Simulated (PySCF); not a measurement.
Species: AsH2(OMe), CH5AsO.
InChI=1S/CH5AsO/c1-3-2/h2H2,1H3

The closed-shell ground state was solved at several levels (PySCF, density fitting, gas phase). The structure is a single PBE0-D3(BJ)/def2-SVP conformer in the gas phase; no vibrational or solvent corrections. The calculation is non-relativistic and has no spin–orbit coupling, an omission that weighs most on arsenic.

```csv
level,basis functions,HOMO (eV),LUMO (eV),gap (eV),dipole (D)
CAM-B3LYP/def2-SVPD,121,-8.54,0.41,8.95,1.00
B3LYP/pcJ-1 (pcSseg-1 on As),145,-6.91,-0.52,6.39,1.04
PBE0/pcSseg-1,100,-7.13,-0.32,6.81,1.00
```

(1) Estimate the row for wB97X-D/pcSseg-1, a basis of 100 functions; the other rows only guide the guess.

(2) Over all these levels, which gives the widest orbital gap and which the narrowest?

(3) How far do the dipole and the HOMO energy spread over the levels?

Results:

(1) HOMO -8.98 eV, LUMO 1.50 eV, gap 10.48 eV, dipole 1.06 D.

(2) wB97X-D/pcSseg-1 (range-separated hybrid) has the widest, 10.48 eV, and B3LYP/pcJ-1 (pcSseg-1 on As) (global hybrid, 20 % exact exchange) the narrowest, 6.39 eV. Functional and basis both differ between the two, so the spread mixes both effects.

(3) The dipole runs from 1.00 to 1.06 D (mean 1.03 D) and the HOMO from -8.98 to -6.91 eV.

Timing: 4 timed runs behind this (inputs of 8 atoms) needed 5.4 to 16 s of wall time each, on one thread (processor not recorded). For example: PBE0/pcSseg-1 NMR shielding, 5.4 s; wB97X-D/pcSseg-1 NMR shielding, 5.6 s; TDDFT CAM-B3LYP/def2-SVPD, 9 s. This isn't a like-for-like benchmark.
